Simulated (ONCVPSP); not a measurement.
**thorium (Th), ONCV: configuration errors across variants**

Th, optimised norm-conserving Vanderbilt (ONCV), made with ONCVPSP 4.0.1 (LDA (Perdew-Zunger), scalar-relativistic). Core [Xe] 4f14 5d10, reference 6s2 6p6 6d2 7s2. Waves: 6s+7s: rc 2.35 bohr, ncon 3, nbas 6, qcut 3.8 1/bohr, 2 projectors; 6p: rc 2.05 bohr, ncon 3, nbas 6, qcut 4 1/bohr, 2 projectors, debl 2.2 Ha; 6d: rc 2.90 bohr, ncon 4, nbas 7, qcut 3.5 1/bohr, 3 projectors, debl 2.8 Ha; f scattering state at 0.17 Ha: rc 2.35 bohr, ncon 3, nbas 7, qcut 5.2 1/bohr, 3 projectors, debl 3.3 Ha. Local part: polynomial inside 2.05 bohr (lpopt 5, dvloc0 3 Ha). Core correction: Teter function, fcfact 2.25, rcfact 1.7.

In the f channel the program set the typed energies aside and used -0.147, 3.153, 6.453 Ha.

All-electron excitation energies from the reference (eV): (1) 6s2 6p6 6d2 7s1 7.094; (2) 6s2 6p6 6d2 7s0 19.575; (3) 6s2 6p6 6d1 7s0 38.604; (4) 6s2 6p6 6d2 7s1.5 2.904.

A true bound ghost makes a file unfit for plane-wave use even where its test errors are small: the radial tests pick states by their node count and pass the ghost by.

Errors AE − PS in meV (a dash: test not solved or not reliable):

```tsv
change	(1)	(2)	(3)	(4)	bound ghosts	GHOST(+) flags above zero
base	-4.8	-22	-33	-1.5	none	none
local potential polynomial inside 2.05 bohr (lpopt 5, dvloc0 -2 Ha)	-4.7	-22	-33	-1.4	none	s, p, d
local potential polynomial inside 2.05 bohr (lpopt 5, dvloc0 0.5 Ha)	-4.8	-22	-34	-1.5	none	s
local potential polynomial inside 2.05 bohr (lpopt 5, dvloc0 2 Ha)	-5.0	-22	-34	-1.5	none	s
local potential polynomial inside 2.05 bohr (lpopt 5, dvloc0 4 Ha)	-4.8	-22	-34	-1.5	none	none
local potential polynomial inside 2.05 bohr (lpopt 5, dvloc0 5 Ha)	-4.8	-22	-34	-1.5	none	none
local potential polynomial inside 2.05 bohr (lpopt 5, dvloc0 6.5 Ha)	-4.8	-22	-34	-1.5	none	none
local potential polynomial inside 2.05 bohr (lpopt 5, dvloc0 8 Ha)	-4.8	-22	-34	-1.5	none	none
local potential polynomial inside 2.05 bohr (lpopt 5, dvloc0 9 Ha)	-4.9	-22	-34	-1.5	p	none
```

Q: Give the same row for: local potential polynomial inside 2.05 bohr (lpopt 5, dvloc0 -0.5 Ha).

A: -4.7, -22, -34, -1.5; bound ghosts: none; GHOST(+) flags above zero: s.

Time and hardware: 9 timed runs behind this needed 5.4 to 5.5 s of wall time each (median 5.4 s), on one thread (processor not recorded).
